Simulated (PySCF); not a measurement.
# Rn³⁺ (radon, charge +3): BLYP calculation

Configuration: [Xe] 4f14 5d10 6s2 6p3, high-spin 4S determinant. All numbers are calculated (PySCF 2.14, scalar relativity through the core potential, in aug-cc-pwCVTZ-PP with ECP60MDF).

```json
{
  "Total energy": "-286.4553 hartree",
  "One-electron energy": "-471.1340 hartree",
  "Hartree (Coulomb) energy": "204.3868 hartree",
  "Exchange-correlation energy": "-19.7082 hartree",
  "⟨S²⟩": "3.7505",
  "⟨L²⟩": "0.000",
  "Sum of ⟨r⟩": "27.80 bohr",
  "Sum of ⟨r²⟩": "42.25 bohr²"
}
```

```json
{"shell": "5s α", "electrons": "1", "mean orbital energy (eV)": "-230.13", "rms radius, mean of both spins (bohr)": "0.824"}
{"shell": "5s β", "electrons": "1", "mean orbital energy (eV)": "-229.72", "rms radius, mean of both spins (bohr)": "0.824"}
{"shell": "5p α", "electrons": "3", "mean orbital energy (eV)": "-159.87", "rms radius, mean of both spins (bohr)": "0.929"}
{"shell": "5p β", "electrons": "3", "mean orbital energy (eV)": "-159.53", "rms radius, mean of both spins (bohr)": "0.929"}
{"shell": "5d α", "electrons": "5", "mean orbital energy (eV)": "-77.064", "rms radius, mean of both spins (bohr)": "1.15"}
{"shell": "5d β", "electrons": "5", "mean orbital energy (eV)": "-76.553", "rms radius, mean of both spins (bohr)": "1.15"}
{"shell": "6s α", "electrons": "1", "mean orbital energy (eV)": "-51.431", "rms radius, mean of both spins (bohr)": "1.88"}
{"shell": "6s β", "electrons": "1", "mean orbital energy (eV)": "-49.517", "rms radius, mean of both spins (bohr)": "1.88"}
{"shell": "6p α", "electrons": "3", "mean orbital energy (eV)": "-35.424", "rms radius, mean of both spins (bohr)": "2.27"}
```

Energies and moments cover only the electrons outside the core potential. Spin-orbit coupling, which splits the p, d and f shells strongly at this Z, is absent. Spin-orbit coupling is strong in this species (close to jj coupling), so the high-spin LS determinant is a model state, not a physical level.
